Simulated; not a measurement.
def2 core potentials replace the inner electrons of Sn.

Species: C12H23N3Sn, SMILES `C[N](C)[Sn]([c]1ccccc1)([N](C)C)[N](C)C` (charge 0, multiplicity 1).

These are PBE0-D3(BJ)/def2-SVP in values and carry that method's errors. No frequencies were computed at this level.

Input:
```yaml
crystal:
  periodic: [false, false, false]
  atoms:
    - { symbol: C, position_ang: [-1.137455, -0.935222, -2.75449] }
    - { symbol: N, position_ang: [-1.351315, 0.187762, -1.875676] }
    - { symbol: C, position_ang: [-2.73975, 0.581031, -1.877463] }
    - { symbol: Sn, position_ang: [-0.415608, 0.056273, 0.057253] }
    - { symbol: C, position_ang: [1.759636, -0.270176, -0.266856] }
    - { symbol: C, position_ang: [2.533282, -0.827714, 0.738552] }
    - { symbol: C, position_ang: [3.900251, -0.965219, 0.564219] }
    - { symbol: C, position_ang: [4.496689, -0.542097, -0.611027] }
    - { symbol: C, position_ang: [3.724907, 0.023065, -1.611495] }
    - { symbol: C, position_ang: [2.357712, 0.161649, -1.43995] }
    - { symbol: N, position_ang: [-0.887732, 1.939228, 0.916244] }
    - { symbol: C, position_ang: [-0.582913, 3.076871, 0.077682] }
    - { symbol: C, position_ang: [-0.352787, 2.141296, 2.244048] }
    - { symbol: N, position_ang: [-1.044053, -1.313434, 1.590516] }
    - { symbol: C, position_ang: [-0.81138, -2.71013, 1.317993] }
    - { symbol: C, position_ang: [-2.372398, -1.109842, 2.116385] }
    - { symbol: H, position_ang: [-0.102202, -1.26665, -2.691656] }
    - { symbol: H, position_ang: [-1.337646, -0.617661, -3.781817] }
    - { symbol: H, position_ang: [-1.793796, -1.786938, -2.532615] }
    - { symbol: H, position_ang: [-2.991543, 0.971814, -2.868006] }
    - { symbol: H, position_ang: [-3.419681, -0.25379, -1.662414] }
    - { symbol: H, position_ang: [-2.89928, 1.366378, -1.141254] }
    - { symbol: H, position_ang: [2.067382, -1.152467, 1.658596] }
    - { symbol: H, position_ang: [4.499991, -1.402502, 1.349872] }
    - { symbol: H, position_ang: [5.56333, -0.649501, -0.745713] }
    - { symbol: H, position_ang: [4.18745, 0.359124, -2.528669] }
    - { symbol: H, position_ang: [1.754979, 0.607389, -2.219321] }
    - { symbol: H, position_ang: [-1.105998, 3.950402, 0.475546] }
    - { symbol: H, position_ang: [-0.93015, 2.892336, -0.935512] }
    - { symbol: H, position_ang: [0.488897, 3.309367, 0.04883] }
    - { symbol: H, position_ang: [-0.530533, 1.258254, 2.852268] }
    - { symbol: H, position_ang: [-0.867322, 2.991549, 2.699238] }
    - { symbol: H, position_ang: [0.722495, 2.359457, 2.241351] }
    - { symbol: H, position_ang: [-0.825532, -3.258004, 2.264611] }
    - { symbol: H, position_ang: [0.166178, -2.843058, 0.857251] }
    - { symbol: H, position_ang: [-1.572359, -3.15357, 0.662407] }
    - { symbol: H, position_ang: [-2.433414, -1.57876, 3.10315] }
    - { symbol: H, position_ang: [-3.153538, -1.55226, 1.48448] }
    - { symbol: H, position_ang: [-2.564893, -0.04425, 2.223544] }
basis:
  gaussian: { orbitals: def2-svp }
hamiltonian:
  xc: pbe0
  dispersion: d3bj
relax:
  max_steps: 150
```

Output:

```
Functional definition: PBE0
4126 factors; integrals over basis functions are off by at most 3.7e-4 eV
mean field evaluation 1: about -23062.0620 eV, gradient 9.7e1 eV
mean field evaluation 2: about -23045.6077 eV, gradient 1.3e2 eV
mean field evaluation 4: about -23086.0244 eV, gradient 7.2e0 eV
mean field evaluation 8: about -23086.2966 eV, gradient 1.1e0 eV
mean field evaluation 16: about -23086.2995 eV, gradient 2.3e-4 eV
mean field -23086.29951792 eV, -848.4058588277 hartree, gradient 8.0e-5 eV, S^2 0.000000; 0 other end points of the search recorded, 0 dependent functions left out
reference -23086.29956394 eV, -848.4058605188 hartree; 69, 69 occupied and 282, 282 virtual orbitals, 4126 factors
relax step   1: F+E_penalty+E_count = -23087.43588087 eV  Δ(F+E_penalty+E_count) = +0.000e0 eV  max|allowed force component| = 1.651e0 eV/Å  Δτ_max = 0.0000 Å  (31 SCF iters, accepted)
these checks for a lower state are left out or cut short: starts, cluster_reference, orbital_swaps, neighbouring_geometries, increment
4126 factors; integrals over basis functions are off by at most 3.9e-4 eV
mean field -23086.64864010 eV, -848.4186888310 hartree, gradient 1.5e-5 eV, S^2 0.000000; 0 other end points of the search recorded, 0 dependent functions left out
reference -23086.64868538 eV, -848.4186904952 hartree; 69, 69 occupied and 282, 282 virtual orbitals, 4126 factors
relax step   2: F+E_penalty+E_count = -23087.82590981 eV  Δ(F+E_penalty+E_count) = -3.900e-1 eV  max|allowed force component| = 3.155e-1 eV/Å  Δτ_max = 0.1374 Å  (32 SCF iters, accepted)
these checks for a lower state are left out or cut short: starts, cluster_reference, orbital_swaps, neighbouring_geometries, increment
4126 factors; integrals over basis functions are off by at most 4.0e-4 eV
mean field evaluation 32: about -23086.7008 eV, gradient 2.0e-5 eV
mean field -23086.70076209 eV, -848.4206042791 hartree, gradient 2.0e-5 eV, S^2 0.000000; 0 other end points of the search recorded, 0 dependent functions left out
reference -23086.70080768 eV, -848.4206059543 hartree; 69, 69 occupied and 282, 282 virtual orbitals, 4126 factors
relax step   3: F+E_penalty+E_count = -23087.86303327 eV  Δ(F+E_penalty+E_count) = -3.712e-2 eV  max|allowed force component| = 2.083e-1 eV/Å  Δτ_max = 0.0667 Å  (32 SCF iters, accepted)
these checks for a lower state are left out or cut short: starts, cluster_reference, orbital_swaps, neighbouring_geometries, increment
4126 factors; integrals over basis functions are off by at most 4.0e-4 eV
mean field -23086.70501834 eV, -848.4207606933 hartree, gradient 1.7e-5 eV, S^2 0.000000; 0 other end points of the search recorded, 0 dependent functions left out
reference -23086.70506367 eV, -848.4207623592 hartree; 69, 69 occupied and 282, 282 virtual orbitals, 4126 factors
relax step   4: F+E_penalty+E_count = -23087.86910801 eV  Δ(F+E_penalty+E_count) = -6.075e-3 eV  max|allowed force component| = 7.216e-2 eV/Å  Δτ_max = 0.0732 Å  (32 SCF iters, accepted)
these checks for a lower state are left out or cut short: starts, cluster_reference, orbital_swaps, neighbouring_geometries, increment
4126 factors; integrals over basis functions are off by at most 4.0e-4 eV
mean field -23086.71047873 eV, -848.4209613590 hartree, gradient 1.7e-5 eV, S^2 0.000000; 0 other end points of the search recorded, 0 dependent functions left out
reference -23086.71052419 eV, -848.4209630297 hartree; 69, 69 occupied and 282, 282 virtual orbitals, 4126 factors
relax step   5: F+E_penalty+E_count = -23087.87309958 eV  Δ(F+E_penalty+E_count) = -3.992e-3 eV  max|allowed force component| = 3.771e-2 eV/Å  Δτ_max = 0.0410 Å  (32 SCF iters, accepted)
these checks for a lower state are left out or cut short: starts, cluster_reference, orbital_swaps, neighbouring_geometries, increment
4126 factors; integrals over basis functions are off by at most 4.0e-4 eV
mean field -23086.71453246 eV, -848.4211103308 hartree, gradient 1.7e-5 eV, S^2 0.000000; 0 other end points of the search recorded, 0 dependent functions left out
reference -23086.71457805 eV, -848.4211120061 hartree; 69, 69 occupied and 282, 282 virtual orbitals, 4126 factors
relax step   6: F+E_penalty+E_count = -23087.87568787 eV  Δ(F+E_penalty+E_count) = -2.588e-3 eV  max|allowed force component| = 3.947e-2 eV/Å  Δτ_max = 0.0686 Å  (32 SCF iters, accepted)
these checks for a lower state are left out or cut short: starts, cluster_reference, orbital_swaps, neighbouring_geometries, increment
4126 factors; integrals over basis functions are off by at most 4.0e-4 eV
mean field -23086.71630967 eV, -848.4211756422 hartree, gradient 1.7e-5 eV, S^2 0.000000; 0 other end points of the search recorded, 0 dependent functions left out
reference -23086.71635529 eV, -848.4211773185 hartree; 69, 69 occupied and 282, 282 virtual orbitals, 4126 factors
relax step   7: F+E_penalty+E_count = -23087.87690340 eV  Δ(F+E_penalty+E_count) = -1.216e-3 eV  max|allowed force component| = 5.562e-2 eV/Å  Δτ_max = 0.0619 Å  (32 SCF iters, accepted)
these checks for a lower state are left out or cut short: starts, cluster_reference, orbital_swaps, neighbouring_geometries, increment
4126 factors; integrals over basis functions are off by at most 4.0e-4 eV
mean field evaluation 64: about -23086.7165 eV, gradient 2.9e-1 eV
mean field -23086.71676739 eV, -848.4211924630 hartree, gradient 1.7e-5 eV, S^2 0.000000; 0 other end points of the search recorded, 0 dependent functions left out
reference -23086.71681299 eV, -848.4211941386 hartree; 69, 69 occupied and 282, 282 virtual orbitals, 4126 factors
relax step   8: F+E_penalty+E_count = -23087.87752372 eV  Δ(F+E_penalty+E_count) = -6.203e-4 eV  max|allowed force component| = 3.986e-2 eV/Å  Δτ_max = 0.0240 Å  (32 SCF iters, accepted)
these checks for a lower state are left out or cut short: starts, cluster_reference, orbital_swaps, neighbouring_geometries, increment
4126 factors; integrals over basis functions are off by at most 4.0e-4 eV
mean field -23086.71672173 eV, -848.4211907849 hartree, gradient 2.4e-5 eV, S^2 0.000000; 0 other end points of the search recorded, 0 dependent functions left out
reference -23086.71676731 eV, -848.4211924598 hartree; 69, 69 occupied and 282, 282 virtual orbitals, 4126 factors
relax step   9: F+E_penalty+E_count = -23087.87777119 eV  Δ(F+E_penalty+E_count) = -2.475e-4 eV  max|allowed force component| = 1.529e-2 eV/Å  Δτ_max = 0.0188 Å  (26 SCF iters, accepted)
these checks for a lower state are left out or cut short: starts, cluster_reference, orbital_swaps, neighbouring_geometries, increment
4126 factors; integrals over basis functions are off by at most 4.0e-4 eV
mean field -23086.71681820 eV, -848.4211943302 hartree, gradient 1.8e-5 eV, S^2 0.000000; 0 other end points of the search recorded, 0 dependent functions left out
reference -23086.71686378 eV, -848.4211960051 hartree; 69, 69 occupied and 282, 282 virtual orbitals, 4126 factors
relax step  10: F+E_penalty+E_count = -23087.87782353 eV  Δ(F+E_penalty+E_count) = -5.234e-5 eV  max|allowed force component| = 5.527e-3 eV/Å  Δτ_max = 0.0078 Å  (25 SCF iters, accepted)
4126 factors; integrals over basis functions are off by at most 4.0e-4 eV
mean field evaluation 96: about -23086.7168 eV, gradient 1.4e-3 eV
mean field -23086.71681820 eV, -848.4211943302 hartree, gradient 1.8e-5 eV, S^2 0.000000; 1 other end points of the search recorded, 0 dependent functions left out
reference -23086.71686378 eV, -848.4211960051 hartree; 69, 69 occupied and 282, 282 virtual orbitals, 4126 factors
Total energy: -23087.87786911 eV, -848.4638621642 hartree
Atom 0 at    -1.026783    -0.830874    -2.748985 Å, force    -0.000369     0.003202     0.004648 eV/Å
Atom 1 at    -1.315813     0.148347    -1.735381 Å, force    -0.002190     0.001209    -0.002288 eV/Å
Atom 2 at    -2.681084     0.606935    -1.755492 Å, force     0.004513    -0.001617    -0.001712 eV/Å
Atom 3 at    -0.350493     0.077765     0.063032 Å, force     0.002572    -0.001501    -0.000905 eV/Å
Atom 4 at     1.719614    -0.309886    -0.282753 Å, force     0.000607     0.001594     0.000292 eV/Å
Atom 5 at     2.510126    -0.887410     0.719656 Å, force     0.001107     0.001967    -0.002205 eV/Å
Atom 6 at     3.876617    -1.082013     0.518898 Å, force    -0.001270    -0.002276     0.000120 eV/Å
Atom 7 at     4.467357    -0.697321    -0.684102 Å, force     0.000821     0.001096     0.000476 eV/Å
Atom 8 at     3.691424    -0.112981    -1.684439 Å, force    -0.001443    -0.001702    -0.001827 eV/Å
Atom 9 at     2.324873     0.081748    -1.484256 Å, force     0.001604    -0.000255     0.002578 eV/Å
Atom 10 at    -0.827120     1.880750     0.885741 Å, force     0.001850    -0.002818    -0.001296 eV/Å
Atom 11 at    -0.697447     3.057852     0.065667 Å, force     0.000478    -0.001233     0.002069 eV/Å
Atom 12 at    -0.490876     2.106053     2.268174 Å, force    -0.000601     0.000977    -0.001696 eV/Å
Atom 13 at    -1.036747    -1.238375     1.465918 Å, force    -0.001652    -0.001297     0.002685 eV/Å
Atom 14 at    -0.678108    -2.629344     1.385457 Å, force    -0.000434     0.005527    -0.000819 eV/Å
Atom 15 at    -2.345544    -1.016466     2.024856 Å, force     0.004025    -0.002508    -0.001542 eV/Å
Atom 16 at     0.017027    -1.176115    -2.683412 Å, force     0.000173    -0.001780    -0.000568 eV/Å
Atom 17 at    -1.165091    -0.403703    -3.762288 Å, force    -0.000217     0.000417    -0.001138 eV/Å
Atom 18 at    -1.677143    -1.731067    -2.692704 Å, force    -0.000060    -0.001850     0.000120 eV/Å
Atom 19 at    -2.910589     1.126471    -2.707082 Å, force    -0.000512     0.000686    -0.000928 eV/Å
Atom 20 at    -3.421765    -0.215993    -1.653478 Å, force    -0.001519    -0.000128     0.000733 eV/Å
Atom 21 at    -2.863811     1.320536    -0.937171 Å, force    -0.001728     0.001277     0.000977 eV/Å
Atom 22 at     2.059039    -1.186484     1.670360 Å, force     0.000320     0.000543     0.000274 eV/Å
Atom 23 at     4.483582    -1.535004     1.306940 Å, force    -0.000260     0.000606    -0.000396 eV/Å
Atom 24 at     5.537917    -0.850258    -0.841354 Å, force    -0.000521     0.000110     0.000066 eV/Å
Atom 25 at     4.153033     0.194837    -2.626133 Å, force    -0.000348    -0.000047     0.000717 eV/Å
Atom 26 at     1.727811     0.547719    -2.273662 Å, force     0.000053     0.000316     0.000207 eV/Å
Atom 27 at    -1.406342     3.843875     0.392281 Å, force    -0.001669     0.000667     0.000770 eV/Å
Atom 28 at    -0.923221     2.826225    -0.986722 Å, force    -0.000573     0.000148    -0.001724 eV/Å
Atom 29 at     0.318383     3.509073     0.098447 Å, force     0.001456     0.000353    -0.000324 eV/Å
Atom 30 at    -0.566628     1.171263     2.844960 Å, force    -0.000248    -0.000927     0.001259 eV/Å
Atom 31 at    -1.185776     2.836454     2.727172 Å, force    -0.001670     0.000579     0.000223 eV/Å
Atom 32 at     0.536353     2.506490     2.413231 Å, force     0.001190    -0.000055     0.000387 eV/Å
Atom 33 at    -0.634495    -3.085632     2.394565 Å, force     0.000085    -0.000323     0.001174 eV/Å
Atom 34 at     0.315865    -2.758874     0.928961 Å, force    -0.000265    -0.001708    -0.000607 eV/Å
Atom 35 at    -1.396112    -3.237642     0.793014 Å, force     0.000437    -0.000890    -0.001089 eV/Å
Atom 36 at    -2.392447    -1.366349     3.075339 Å, force    -0.000399    -0.000447     0.001297 eV/Å
Atom 37 at    -3.152941    -1.547000     1.474521 Å, force    -0.001546     0.000386    -0.000491 eV/Å
Atom 38 at    -2.592743     0.056394     2.022328 Å, force    -0.001800     0.001701     0.000483 eV/Å
Dipole moment:     0.214031    -0.110479    -0.067509 e Å
```

Cost: very roughly 17 core-minutes.
